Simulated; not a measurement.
Hs II, configuration [Rn] 5f14 6d5 7s2.

All-electron calculation, Dirac Kohn-Sham, PBE, spin-unpolarised, spherical densities, point nucleus; open shells fill j = l - 1/2 first. Program: a radial shooting solver on a logarithmic mesh with Libxc functionals.

Energy parts (eV):
| part | energy |
|---|---|
| total | -1169128.69 |
| kinetic | 1633073.13 |
| electron-nucleus | -3205032.43 |
| Hartree | 420638.30 |
| exchange-correlation | -17807.69 |

Orbitals (lengths in bohr, moments of r in powers of bohr):
| orbital | occ. | eigenvalue (eV) | <r> | small-component weight |
|---|---|---|---|---|
| 1s1/2 | 2 | -174505.6 | 0.01044 | 1.90e-01 |
| 2s1/2 | 2 | -34840.33 | 0.04296 | 4.63e-02 |
| 2p1/2 | 2 | -33711.03 | 0.03382 | 4.65e-02 |
| 2p3/2 | 4 | -24844.00 | 0.04655 | 3.59e-02 |
| 3s1/2 | 2 | -9233.073 | 0.1134 | 1.62e-02 |
| 3p1/2 | 2 | -8731.202 | 0.1055 | 1.61e-02 |
| 3p3/2 | 4 | -6604.103 | 0.1282 | 1.30e-02 |
| 3d3/2 | 4 | -5884.392 | 0.1095 | 1.29e-02 |
| 3d5/2 | 6 | -5506.305 | 0.1158 | 1.22e-02 |
| 4s1/2 | 2 | -2582.132 | 0.2439 | 6.23e-03 |
| 4p1/2 | 2 | -2348.254 | 0.2403 | 6.11e-03 |
| 4p3/2 | 4 | -1751.319 | 0.2823 | 4.91e-03 |
| 4d3/2 | 4 | -1405.323 | 0.2742 | 4.68e-03 |
| 4d5/2 | 6 | -1305.764 | 0.2856 | 4.43e-03 |
| 4f5/2 | 6 | -850.6494 | 0.2655 | 4.08e-03 |
| 4f7/2 | 8 | -821.8288 | 0.2709 | 3.97e-03 |
| 5s1/2 | 2 | -646.4810 | 0.4868 | 2.29e-03 |
| 5p1/2 | 2 | -546.2018 | 0.4978 | 2.18e-03 |
| 5p3/2 | 4 | -380.8470 | 0.5825 | 1.69e-03 |
| 5d3/2 | 4 | -239.9056 | 0.6227 | 1.46e-03 |
| 5d5/2 | 6 | -216.1716 | 0.6492 | 1.36e-03 |
| 6s1/2 | 2 | -113.7403 | 1.025 | 6.28e-04 |
| 6p1/2 | 2 | -80.4197 | 1.112 | 5.31e-04 |
| 5f5/2 | 6 | -53.7527 | 0.7937 | 9.11e-04 |
| 6p3/2 | 4 | -49.7926 | 1.362 | 3.55e-04 |
| 5f7/2 | 8 | -49.2701 | 0.8144 | 8.71e-04 |
| 7s1/2 | 2 | -15.5243 | 2.614 | 9.34e-05 |
| 6d3/2 | 4 | -14.9222 | 1.898 | 1.78e-04 |
| 6d5/2 | 1 | -12.8385 | 2.042 | 1.52e-04 |
| 7p1/2 | 0 | -9.2599 | 3.211 | 5.93e-05 |
| 7p3/2 | 0 | -6.5535 | 4.022 | 3.73e-05 |

The highest occupied level is 6d5/2 at -12.839 eV. Summed over all electrons, <r^2> = 71.34 bohr^2, which gives a Langevin (diamagnetic) susceptibility term of -56.5 x 10^-6 cm^3/mol.

The run behind this needed 0.25 s of wall time on one thread (processor not recorded).
